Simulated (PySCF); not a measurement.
How strong are the bonds of `CO[SiH2]OC` (C2H8O2Si)?

Parent: `CO[SiH2]OC` (C2H8O2Si). Optimised structure (Å), atoms numbered from 1:
```
C     2.2146    0.3782   -0.3958
O     1.6416   -0.6520    0.3624
Si    0.1007   -0.6443    0.9481
O    -0.9446   -0.4636   -0.3254
C    -2.2244    0.0949   -0.2999
H     2.1755    1.3513    0.1284
H     1.7113    0.4929   -1.3712
H     3.2720    0.1350   -0.5790
H    -0.0614   -1.9511    1.6364
H    -0.1302    0.5026    1.8871
H    -2.9819   -0.6345    0.0395
H    -2.2851    0.9801    0.3609
H    -2.4979    0.4129   -1.3181
```

Level of theory: M06-2X/def2-TZVP single points in PySCF, grid level 3; every species was optimised with PBE0-D3(BJ)/def2-SVP. Zero-point and thermal terms (298.15 K, 1 bar) come from unscaled GFN2-xTB harmonic frequencies, with soft modes damped to free rotors in the entropy. These were taken at the GFN2-xTB minima.

| bond | r / Å | radicals | BDE(298 K) / kJ/mol | BDFE / kJ/mol | D₀ / kJ/mol | Dₑ / kJ/mol |
| --- | --- | --- | --- | --- | --- | --- |
| Si3–H | 1.486 | `CO[SiH]OC` + H• | 387 | 351 | 381 | 405 |
| C1–H | 1.106 | `[CH2]O[SiH2]OC` + H• | 396 | 360 | 390 | 427 |
| O2–Si3 | 1.649 | `C[O]` + `CO[SiH2]` | 492 | 439 | 489 | 514 |

Homolysis to relaxed radicals in the gas phase; the table need not hold every single bond outside rings.

Lowest value: Si3–H (387 kJ/mol); strongest: O2–Si3 (492 kJ/mol).

Caveats: the order of Si3–H and C1–H is undecided: the gaps lie inside the method's error (some 10 kJ/mol, one structure a species).

Run with `OMP_NUM_THREADS=1 python redox_run.py task.json out` on 1 thread of AMD EPYC 7R43 64-Core, a shared host. Structures, frequencies and single points: 10 min of wall time.
